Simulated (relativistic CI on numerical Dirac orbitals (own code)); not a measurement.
## What each ingredient does to the levels of Rn76+

Base calculation: Dirac-Coulomb-Breit CI, separate exchange-only KLI orbitals for each configuration, model QED, unscaled Slater integrals.

Configuration list (outside the closed core 1s2): 2s²2p⁶, 2s²2p⁵3s, 2s²2p⁵3p, 2s²2p⁵3d, 2s2p⁶3s, 2s2p⁶3p, 2s2p⁶3d, 2s²2p⁵4s, 2s²2p⁵4p, 2s²2p⁵4d, 2s²2p⁵4f, 2s²2p⁴3s², 2s²2p⁴3s3p, 2s²2p⁵5s, 2s²2p⁴3s3d, 2s²2p⁵5p, 2s²2p⁴3p², 2s²2p⁵5d, 2s²2p⁵5f, 2s2p⁶4s, 2s²2p⁵5g, 2s2p⁶4p, 2s²2p⁴3p3d, 2s2p⁶4d, 2s2p⁶4f, 2s2p⁵3s², 2s²2p⁴3d², 2s2p⁵3s3p, 2s2p⁵3s3d, 2s2p⁵3p², 2s2p⁶5s, 2s2p⁵3p3d, 2s2p⁶5p, 2s2p⁶5d, 2s2p⁶5f, 2s2p⁶5g. Levels of other configurations are missing.

The lowest level and the first level of each name with at least 55 % of one term (blank where a level has no safe partner in the second run):

```csv
Level,Base (eV),Shift (eV)
2s²2p⁶ ¹S0,0.0,0.0
2s²2p⁵3s ³P°2,11265.7,+31.0
2s²2p⁵3s ¹P°1,11276.4,+30.2
2s²2p⁵3p ³D3,12237.7,+32.9
2s²2p⁵3p ¹P1,12238.6,+31.8
2s²2p⁵3p ³P2,12254.2,+29.9
2s²2p⁵3p ¹S0,12325.4,+26.9
2s²2p⁵3d ³P°0,12430.9,+26.7
2s²2p⁵3d ³P°1,12442.8,+31.8
2s²2p⁵3d ³F°4,12610.9,+39.7
2s²2p⁵3d ³D°3,12632.3,+36.5
2s²2p⁵3d ¹P°1,12666.0,+38.4
2s²2p⁵3s ³P°0,14079.0,+59.3
2s²2p⁵3s ³P°1,14082.3,+61.6
2s²2p⁵3p ³D1,14262.3,+55.3
2s²2p⁵3p ³P0,14325.8,+50.3
2s2p⁶3s ³S1,14695.4,+31.8
2s2p⁶3s ¹S0,14742.0,+29.1
2s2p⁶3p ³P°1,14890.1,+25.2
2s2p⁶3p ³P°0,14891.4,+20.9
2s²2p⁵3d ³F°2,15255.3,+64.5
2s2p⁶3p ³P°2,15675.5,+31.8
```

At this charge energies of transitions that change n are usually good to better than 1 %, and those within a shell (Δn = 0) to a few per cent.

Task: One thing was changed in a second run, which moved the levels as shown. Which?
A. Breit term removed
B. configuration mixing switched off
C. QED terms removed
D. valence Slater integrals scaled by 0.9

Result: A. Breit term removed. The Breit term mainly narrows fine-structure intervals, so removing it widens them.

LS names give the leading component of a level, which can be under half, so a name can repeat, a term be missing and a line seem to break the LS rules.

Run times: of two timed runs behind this, the shorter took 0.68 s of wall time and the longer 1.7 s, on one thread (processor not recorded).
